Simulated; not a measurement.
The francium anion Fr- inside a hard spherical wall (all orbitals vanish at R), configuration held at [Rn] 7s2 and not refilled when levels cross. All-electron calculation, scalar-relativistic Kohn-Sham, LDA (Slater exchange, VWN5 correlation), spin-unpolarised, spherical densities, point nucleus. Program: a radial shooting solver on a logarithmic mesh with Libxc functionals. Eigenvalues in eV, with the zero of energy where the potential of the charges vanishes at infinity; a dash marks a level that is unbound or too diffuse for the functional's potential to be trusted. A positive occupied level is held by the wall or, in an anion where self-interaction has pushed it up, behind a barrier. The pressure on the wall is -dE/dV.

R (bohr)  E (hartree)  kinetic (hartree)    e(5d)    e(6s)   e(6p)   e(7s)  e(7p, empty)  e(6d, empty)  pressure (GPa)
20        -24246.1571          27931.074  -53.907  -24.902  -8.558   0.714         1.601         2.071         0.00130
12        -24246.1436          27931.133  -53.017  -24.017  -7.691   1.383         2.873         3.451           0.101
8         -24246.0600          27931.431  -51.063  -22.106  -5.872   3.522         6.480         5.943            1.97
6         -24245.8165          27932.314  -48.341  -19.606  -3.577   7.904        13.478         9.547            16.1
4         -24244.0509          27939.012  -37.483  -10.669   5.450  30.373        44.335        23.704             349
3.5       -24242.3118          27945.228  -30.621   -4.903  12.175  48.239        66.648        34.035             937
3         -24238.5709          27957.967  -20.023    5.155  24.741  81.429        106.41        52.955            2860
2.5       -24229.5781          27987.624   -2.214   26.009  51.594  148.50        183.93        91.415           10500
2         -24203.9940          28069.344   33.913   80.794  120.91  302.85        356.27        181.54           50900
1.5       -24111.7092          28340.149   130.24   267.24  340.61  730.19        817.09        434.73          365000

Timing: 10 timed runs behind this took 0.18 to 0.26 s of wall time each (median 0.2 s), on one thread (processor not recorded).
